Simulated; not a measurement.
`F[SiH2][SbH2]` + `N[Si](F)(Cl)Cl` → `F[SiH2]N[Si](F)(Cl)Cl` + stibine at 500 K and 1 bar (cleavage of the Si–Sb bond).

Program: an electronic-structure code. Geometries: PBE0-D4/def2-TZVP. ΔE: electronic, gas phase. CCSD(T)/CBS is the MP2 limit (def2-TZVPP, def2-QZVPP) plus CCSD(T) − MP2 in def2-TZVPP, frozen cores. def2 core potentials past Kr. For Sb outer-core shells are correlated without core-valence functions, which leaves a few kJ/mol of doubt a bond. Each species was taken in one conformer, which may not be the lowest.

```tsv
species	CCSD(T)/CBS energy (Eh)	H − E (kJ/mol)	S (J/(mol·K))
`F[SiH2][SbH2]`	-631.33896	124.6	378.2
`N[Si](F)(Cl)Cl`	-1364.55198	129.3	406.6
`F[SiH2]N[Si](F)(Cl)Cl`	-1754.12128	175.5	505.4
`[SbH3]`	-241.78682	70.2	256.6
```

H − E and S are ideal-gas, rigid-rotor, harmonic terms from PBE0-D4/def2-TZVP, for one conformer and one mirror image of each species. 1 Eh = 2625.50 kJ/mol, R = 8.31446 J/(mol·K).

**Question.** By hand: ΔE, ΔH, ΔS and ΔG.

**Answer.** ΔE = (-1754.12128) + (-241.78682) − (-631.33896) − (-1364.55198) = -0.01716 Eh = -45.1 kJ/mol. Δ(H − E) = 175.5 + 70.2 − 124.6 − 129.3 = -8.2, so ΔH = -53.3 kJ/mol. ΔS = 505.4 + 256.6 − 378.2 − 406.6 = -22.8 J/(mol·K). ΔG = -53.3 − 500 × (-22.8)/1000 = -41.9 kJ/mol.

**Question.** By hand: the equilibrium constant, and the temperature at which ΔG would vanish if ΔH and ΔS stayed fixed.

**Answer.** log₁₀ K = −ΔG/(RT ln 10) = 4.4. ΔG = 0 at ΔH/ΔS = 2338 K.

ΔH outweighs TΔS. A doubt of 5 kJ/mol in ΔE shifts log₁₀ K by 0.5 here. Other conformers and mirror images would add mixing entropy, several J/(mol·K) or more a flexible species. Modes under 60 cm⁻¹, often nearly free rotors, make the harmonic entropy too high. These are equilibria of isolated gas molecules and say nothing of rates. Largest T1 diagnostic: 0.014 (customary marks: 0.02 for closed shells, 0.045 for open ones).

Wall-clock times of runs on species here (4 to 10 atoms): PBE0-D4/def2-TZVPP single point (4 runs), 0.35 to 13 s each on 2 to 4 threads; CCSD(T)/def2-QZVPP single point, 8.5 s on 2 threads; CCSD(T)/def2-TZVPP single point (4 runs), 5.5 to 69 s each on 2 to 4 threads, plus one NVIDIA H100 GPU for one of the runs; PBE0-D4/def2-TZVP vibrational analysis (4 runs), 3.5 to 88 s each on 2 to 4 threads, plus one NVIDIA H100 GPU for one of the runs. The processor was Arm Neoverse V1 (where recorded). Some hosts and some GPUs were shared, and the program was a development build.
